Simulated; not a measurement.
The numbers below are computed, except where a source is named.
Ionisation ladder of francium, from Fr I to Fr XXII. Each ion is in the ground configuration listed by NIST, and IE = E(next ion) - E(this ion). Code: a radial shooting solver on a logarithmic mesh with Libxc functionals. Model: Dirac Kohn-Sham, BLYP, spin-unpolarised, spherical densities, finite nucleus; open shells fill j = l - 1/2 first; Fermi nuclear charge, rms radius 5.6951 fm.

species            configuration  E (hartree)  IE, Delta-SCF (eV)  -e(HOMO) (eV)   HOMO  <r> HOMO (bohr)  IE, NIST (eV)       kind  error (eV)
Fr I                    [Rn] 7s1  -24319.5748               4.046          2.114  7s1/2             5.48          4.073       exp.      -0.026
Fr II                       [Rn]  -24319.4261              20.499         15.988  6p3/2             2.33             22  semi-emp.      -1.901
Fr III                  [Hg] 6p5  -24318.6728              29.957         25.124  6p3/2             2.23             34  semi-emp.      -3.543
Fr IV                   [Hg] 6p4  -24317.5718              39.989         34.885  6p3/2             2.15             39     theory      +0.889
Fr V                    [Hg] 6p3  -24316.1023              50.512         45.174  6p3/2             2.08             50     theory      +0.512
Fr VI                   [Hg] 6p2  -24314.2460              68.332         62.284  6p1/2             1.84             67     theory      +1.332
Fr VII                  [Hg] 6p1  -24311.7348              80.699         74.450  6p1/2             1.79             80     theory      +0.699
Fr VIII                     [Hg]  -24308.7692              109.45         102.47  6s1/2             1.61            106     theory        +3.5
Fr IX         [Xe] 4f14 5d10 6s1  -24304.7469              123.66         116.49  6s1/2             1.58            120     theory        +3.7
Fr X              [Xe] 4f14 5d10  -24300.2024              179.50         168.81  5d5/2             1.01            179     theory        +0.5
Fr XI              [Xe] 4f14 5d9  -24293.6059              201.26         190.29  5d5/2            0.993            200     theory        +1.3
Fr XII             [Xe] 4f14 5d8  -24286.2096              223.57         212.33  5d5/2            0.978            222     theory        +1.5
Fr XIII            [Xe] 4f14 5d7  -24277.9936              246.39         234.90  5d5/2            0.963            245     theory        +1.4
Fr XIV             [Xe] 4f14 5d6  -24268.9388              269.71         257.97  5d5/2            0.949            269     theory        +0.7
Fr XV              [Xe] 4f14 5d5  -24259.0271              293.51         281.53  5d5/2            0.935            293     theory        +0.5
Fr XVI             [Xe] 4f14 5d4  -24248.2409              324.67         312.23  5d3/2            0.903            324     theory        +0.7
Fr XVII            [Xe] 4f14 5d3  -24236.3096              349.84         337.18  5d3/2            0.891            349     theory        +0.8
Fr XVIII           [Xe] 4f14 5d2  -24223.4532              375.44         362.57  5d3/2            0.880            375     theory        +0.4
Fr XIX             [Xe] 4f14 5d1  -24209.6560              401.46         388.38  5d3/2            0.869            400     theory        +1.5
Fr XX                  [Xe] 4f14  -24194.9026              513.25         499.05  5p3/2            0.797            530     theory       -16.7
Fr XXI    [Kr] 4d10 4f14 5s2 5p5  -24176.0410              541.87         527.51  5p3/2            0.790            560     theory       -18.1
Fr XXII   [Kr] 4d10 4f14 5s2 5p4  -24156.1277              570.77         556.27  5p3/2            0.783            590     theory       -19.2

Reference values: NIST Atomic Spectra Database (exp. = measured, semi-emp. = semi-empirical, theory = theoretical value adopted there). Errors are taken from the NIST values before rounding. The ionisation energy per charge of the ion left behind rises most, in proportion, at Fr II ([Rn]), from 4.046 to 10.250 eV. Against the entries that are not theoretical the mean signed error is -6.6 % and the largest -10.6 %. Spin polarisation and multiplet splitting are left out, so open shells lie too high by an amount that depends on their filling.

Beside tabulated values, note that spin-unpolarised runs miss the spin-polarisation part of the exchange energy of open shells.

Cost: 23 timed runs behind this took 0.17 to 0.24 s of wall time each (median 0.21 s), on one thread (processor not recorded).
